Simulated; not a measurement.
Calculated with an electronic-structure code (gas phase, PBE0-D4/def2-TZVP geometries, no zero-point term in ΔE). CCSD(T)/CBS is the MP2 limit (def2-TZVPP, def2-QZVPP) plus CCSD(T) − MP2 in def2-TZVPP, frozen cores. DFT in def2-TZVPP. B3LYP here is the variant with VWN-RPA as its local correlation; programs differ in this. One conformer a species, not always the lowest.

Consider the cleavage of the Si–Si bond: `N=C=C[SiH2][SiH3]` + `CC1N[SiH2]1` → `CC1[SiH2]N1[SiH3]` + `N=C=C[SiH3]`.

`N=C=C[SiH2][SiH3]`:

Cartesian coordinates in Å:
```
N -0.874 -0.341 3.083
C -0.828 0.209 2.001
C -0.651 0.756 0.827
Si -0.549 -0.281 -0.705
Si 1.559 -0.067 -1.704
H -1.789 -0.514 3.489
H -0.551 1.836 0.784
H -0.799 -1.697 -0.324
H -1.592 0.136 -1.685
H 2.617 -0.579 -0.792
H 1.836 1.367 -1.991
H 1.621 -0.824 -2.984
```

`CC1N[SiH2]1`:

Z-matrix (Å, degrees):
```
C
C 1 1.504
H 1 1.092 2 111.0
H 1 1.095 2 110.9 3 119.5
H 1 1.093 2 110.8 3 -120.4
N 2 1.495 1 115.4 3 -46.5
Si 2 1.836 1 126.8 3 25.7
H 2 1.093 1 113.5 3 178.1
H 6 1.010 2 116.3 1 -121.2
H 7 1.482 2 118.7 1 151.4
H 7 1.479 2 124.3 1 -4.5
```

`CC1[SiH2]N1[SiH3]`:

Z-matrix (Å, degrees):
```
C
C 1 1.505
H 1 1.095 2 111.1
H 1 1.092 2 111.3 3 120.0
H 1 1.093 2 110.5 3 -119.7
Si 2 1.836 1 125.0 3 -142.5
N 2 1.496 1 116.2 3 -71.5
H 2 1.093 1 113.5 3 62.9
H 6 1.482 2 121.4 1 -153.2
H 6 1.481 2 121.7 1 1.7
Si 7 1.709 2 129.5 1 89.5
H 11 1.493 7 112.1 2 51.6
H 11 1.486 7 108.1 2 171.9
H 11 1.489 7 111.0 2 -68.0
```

`N=C=C[SiH3]`:

Cartesian coordinates in Å:
```
N -1.163 -1.439 1.578
C -0.525 -0.511 1.122
C 0.048 0.528 0.575
Si 0.420 0.567 -1.236
H -0.648 -2.233 1.947
H 0.300 1.362 1.223
H -0.027 -0.714 -1.838
H -0.283 1.699 -1.897
H 1.878 0.741 -1.473
```

| level | ΔE (kJ/mol) |
| --- | --- |
| r2SCAN-D4 | -58.6 |
| ωB97M-V | -69.5 |
| r2SCAN | -57.8 |
| B3LYP | -63.3 |
| SCS-MP2/def2-TZVPP | -78.9 |
| CCSD(T)/def2-TZVPP | -67.0 |
| MP2/def2-QZVPP | -76.9 |
| SCS-MP2/def2-QZVPP | -79.2 |

Question: What does CCSD(T)/CBS give? (Estimate.)

Answer: The calculation gave: -66.7 kJ/mol. The listed levels differ from it by 8.1, -2.8, 8.9, 3.4, -12.2, -0.3, -10.2, -12.5 kJ/mol.

Largest T1 diagnostic among the species: 0.015.

The D4 term adds −4.5 kJ/mol with B3LYP and −2.5 kJ/mol with PBE0; it sums over pairs of atoms, weighted by their polarisabilities, and B3LYP, whose exchange is more repulsive, gets the larger term. In def2-TZVPP, CCSD(T) changes the Hartree–Fock value by +19.7 kJ/mol (the triples alone add +2.7 kJ/mol) and MP2 changes it by +10.2 kJ/mol. From PBE to PBE0 (25 % exact exchange), in def2-TZVPP and without D4, ΔE moves by −8.3 kJ/mol.

CCSD(T)/CBS has its own doubt, a few kJ/mol and more with outer-core shells, so smaller differences from it don't rank the levels.

Wall-clock times of runs on species here (9 to 14 atoms): PBE0-D4/def2-TZVPP single point (4 runs), 1.9 to 4.2 s each; r2SCAN-D4/def2-TZVPP single point (4 runs), 2.5 to 7.5 s each; wB97M-V/def2-TZVPP single point (4 runs), 6.5 to 17 s each; MP2/def2-QZVPP single point (4 runs), 15 to 32 s each; PBE0-D4/def2-TZVP vibrational analysis (3 runs), 99 s to 3.3 min each; CCSD(T)/def2-TZVPP single point (4 runs), 46 s to 11 min each. They ran on 2 to 4 threads of various Arm Neoverse and Intel Xeon processors. The hosts were shared with other jobs. The program was a development build.
